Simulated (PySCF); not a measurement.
Species: C8H14O2Si2.
Numbering: `[CH2:1]=[CH:2][CH2:3][Si@@:4]1([OH:5])[CH2:6][CH2:7][Si@H:8]([C:9]#[C:10][CH3:11])[O:12]1` (hydrogens: H13, H14 on C1; H15 on C2; H16, H17 on C3; H18 on O5; H19, H20 on C6; H21, H22 on C7; H23 on Si8; H24, H25, H26 on C11)

Computed by this run: PySCF, PBE0-D3(BJ)/def2-SVP geometry optimisation, gas phase; density fitting, grid level 1; the optimiser is geomeTRIC in internal coordinates, started from a GFN2-xTB structure with every atom displaced at random (about 0.01 Å).

Geometry at step 2:
```
atom  x, y, z in Å
C1     -2.7229    3.1848    1.0738
C2     -2.5333    2.3066    0.0822
C3     -2.8443    0.8504    0.1710
Si4    -1.2454   -0.0525    0.5749
O5     -0.6598    0.5595    2.0073
C6     -1.2248   -1.9290    0.6539
C7      0.1328   -2.4015    0.0827
Si8     0.7134   -1.1184   -1.1867
C9      2.5040   -0.7830   -1.1067
C10     3.6946   -0.5351   -1.0150
C11     5.1121   -0.2434   -0.9227
O12    -0.1866    0.2136   -0.7059
H13    -3.1923    2.8980    2.0214
H14    -2.4321    4.2325    0.9614
H15    -2.0506    2.6440   -0.8436
H16    -3.5759    0.6436    0.9692
H17    -3.2470    0.4656   -0.7806
H18    -0.6675    1.5234    2.0435
H19    -1.3953   -2.3062    1.6745
H20    -2.0555   -2.3112    0.0358
H21     0.0734   -3.4196   -0.3336
H22     0.8913   -2.4361    0.8825
H23     0.3745   -1.4673   -2.5973
H24     5.6116   -0.9277   -0.2188
H25     5.6027   -0.3487   -1.9030
H26     5.2774    0.7859   -0.5681
```

Q: Give the atomic forces at this geometry.

A: 
```
atom  Fx (eV/Å)  Fy (eV/Å)  Fz (eV/Å)
  C1      0.061      0.119     -0.049
  C2     -0.076     -0.021      0.127
  C3      0.018     -0.077     -0.103
 Si4      0.113      0.108      0.003
  O5      0.022     -0.062     -0.102
  C6     -0.016     -0.036      0.035
  C7      0.005     -0.032      0.020
 Si8     -0.015     -0.035     -0.063
  C9     -0.001      0.051      0.095
 C10      0.003     -0.037     -0.058
 C11      0.010     -0.023      0.017
 O12     -0.022      0.005      0.070
 H13     -0.010     -0.028     -0.029
 H14      0.002      0.005      0.017
 H15     -0.020     -0.006      0.016
 H16     -0.004     -0.002     -0.010
 H17      0.001     -0.010      0.020
 H18     -0.026      0.007      0.019
 H19     -0.017      0.002     -0.004
 H20     -0.004      0.018     -0.017
 H21      0.026     -0.004     -0.006
 H22     -0.004      0.029     -0.004
 H23     -0.038      0.009      0.011
 H24     -0.005      0.009      0.000
 H25     -0.006      0.008     -0.001
 H26      0.002      0.004     -0.001
```

The largest, 0.16 eV/Å, acts on Si4; the rms over all components is 0.042 eV/Å. The forces sum to zero within rounding, as they must for an isolated molecule in no field.

Q: Give the force on Si4 in Eh/bohr and in nN.

A: 0.156 eV/Å ÷ 51.422 = 0.00304 Eh/bohr, and 0.156 eV/Å × 1.602 = 0.25 nN.

Q: How far is this geometry from the end of the optimisation?

A: 0.010 eV above it, and 0.168 Å rms away after alignment. The bonds farthest from their final lengths, with half the difference of the two atoms' forces along the bond (positive lengthens):

```csv
bond,now (Å),final (Å),force along bond (eV/Å)
Si4–O5,1.664,1.660,-0.09
Si4–O12,1.683,1.679,-0.08
C7–Si8,1.896,1.893,+0.02
Si4–C6,1.878,1.881,+0.07
C6–C7,1.547,1.545,+0.01
```

The angle farthest from its final value is C3–Si4–C6, 119.9° against 118.3°.

The cost below is that of the whole optimisation. Time: 10 min wall, 22 min CPU; peak memory 1.7 GiB. Hardware: 2 threads of an Intel Xeon Platinum 8175M at 2.50 GHz, shared host.
